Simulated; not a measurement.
The numbers below are computed, except where a source is named.
Hs IV, configuration [Rn] 5f14 6d4 7s1 (the NIST ground configuration). Level of theory: scalar-relativistic Kohn-Sham, r2SCAN, spin-polarised, spherical densities, finite nucleus; open shells are filled with parallel spins first (spin-orbit coupling, left out, can overturn this in heavy ions); meta-GGA in the generalised Kohn-Sham scheme; Fermi nuclear charge, rms radius 5.97 fm (estimated from 0.836 A^(1/3) + 0.57 fm) (a radial shooting solver on a logarithmic mesh with Libxc functionals).

Radial electron density D(r) = 4 pi r^2 rho(r):

| r (bohr) | D(r) (e/bohr) | spin D(r) |
|---|---|---|
| 0.001367 | 74.21 | 0.00341 |
| 0.001853 | 97.18 | 0.00423 |
| 0.002531 | 122.9 | 0.00491 |
| 0.003458 | 147.0 | 0.00505 |
| 0.004686 | 163.2 | 0.00423 |
| 0.006402 | 166.5 | 0.00210 |
| 0.008676 | 156.1 | -0.000833 |
| 0.01185 | 142.7 | -0.00283 |
| 0.01606 | 148.1 | -0.000458 |
| 0.02195 | 183.9 | 0.0102 |
| 0.02974 | 220.4 | 0.0322 |
| 0.04063 | 211.0 | 0.0754 |
| 0.05507 | 178.1 | 0.141 |
| 0.07523 | 198.7 | 0.163 |
| 0.102 | 219.4 | 0.0394 |
| 0.1393 | 162.7 | -0.00429 |
| 0.1903 | 158.2 | 0.247 |
| 0.2579 | 159.2 | 0.150 |
| 0.3523 | 83.50 | 0.0902 |
| 0.4775 | 66.94 | 0.559 |
| 0.6523 | 58.46 | 0.180 |
| 0.8841 | 33.25 | 0.267 |
| 1.208 | 17.58 | 2.13 |
| 1.637 | 7.971 | 3.34 |
| 2.236 | 2.850 | 2.27 |
| 3.031 | 0.7112 | 0.684 |
| 4.14 | 0.06954 | 0.0693 |
| 5.611 | 0.001944 | 0.00194 |

D(r) has 5 maxima, at r = 0.00586, 0.0330, 0.0956, 0.225, 0.521 bohr, and minima at 0.0130, 0.0587, 0.163, 0.437 bohr, inside which lie 1.78, 10.60, 30.28, 62.91 electrons.

Time and hardware: the calculation behind this took 0.34 s on one thread (processor not recorded).
